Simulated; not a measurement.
Reaction (homolysis of the C–N bond): `BNCOC=C` → `[CH2]OC=C`• + `B[NH]`•

Isolated molecules relaxed with PBE0-D4/def2-TZVP; ΔE leaves out vibrations. CCSD(T)/CBS is the MP2 limit (def2-TZVPP, def2-QZVPP) plus CCSD(T) − MP2 in def2-TZVPP, frozen cores. Functionals use def2-TZVPP. Open shells (•) are unrestricted, without spin–orbit coupling. Each species was taken in one conformer, which may not be the lowest.

`BNCOC=C`:

Cartesian coordinates in Å:
```
B -1.376 2.153 0.911
N -1.377 0.794 0.627
C -0.229 -0.007 0.383
O -0.209 -0.368 -0.986
C 0.797 -1.171 -1.376
C 1.801 -1.645 -0.644
H -0.326 2.722 0.985
H -2.422 2.706 1.083
H -2.249 0.292 0.545
H -0.245 -0.926 0.984
H 0.667 0.570 0.633
H 0.697 -1.410 -2.430
H 2.531 -2.285 -1.121
H 1.939 -1.425 0.405
```

`[CH2]OC=C`•:

Z-matrix (Å, degrees):
```
C
O 1 1.351
H 1 1.078 2 114.0
H 1 1.084 2 118.6 3 156.7
C 2 1.354 1 118.2 3 -173.0
C 5 1.324 2 121.9 1 -178.6
H 5 1.087 2 115.0 1 1.4
H 6 1.080 5 119.5 2 -179.7
H 6 1.082 5 121.5 2 0.4
```

`B[NH]`•:

```xyz
5

B     0.347   -0.223    0.258
N    -0.694    0.380   -0.307
H     1.337   -0.423   -0.409
H     0.318   -0.568    1.410
H    -1.307    0.833   -0.953
```

```
     species  PBE0-D4 energy (Eh)
   `BNCOC=C`           -273.74034
`[CH2]OC=C`•           -192.30373
    `B[NH]`•            -81.27802
```

(1) Work out ΔE.

Largest T1 diagnostic among the species: 0.030.

Results:

(1) ΔE = (-192.30373) + (-81.27802) − (-273.74034) = 0.15859 Eh = +416.4 kJ/mol. CCSD(T)/CBS gives +438.6 kJ/mol.

The D4 term adds +13.7 kJ/mol with B3LYP and +7.6 kJ/mol with PBE0; it sums over pairs of atoms, weighted by their polarisabilities, and B3LYP, whose exchange is more repulsive, gets the larger term. From PBE to PBE0 (25 % exact exchange), in def2-TZVPP and without D4, ΔE moves by +13.3 kJ/mol. In def2-TZVPP, CCSD(T) changes the Hartree–Fock value by +117.3 kJ/mol (the triples alone add +8.8 kJ/mol) and MP2 changes it by +159.8 kJ/mol; breaking electron pairs costs correlation energy, which Hartree–Fock lacks.

B3LYP here is the variant with VWN-RPA as its local correlation; programs differ in this.

Wall-clock times of runs on species here (5 to 14 atoms): PBE0-D4/def2-TZVPP single point (3 runs), 1.5 to 2.5 s each; PBE0-D4/def2-TZVP relaxation (3 runs), 10 to 20 s each; MP2/def2-QZVPP single point (3 runs), 6 to 30 s each; PBE0-D4/def2-TZVP vibrational analysis (2 runs), 21 to 86 s each; CCSD(T)/def2-TZVPP single point (3 runs), 8 s to 7.6 min each. They ran on 2 to 4 threads of Intel Xeon Platinum 8488C (where recorded). Some hosts were shared with other jobs. The program was a development build.
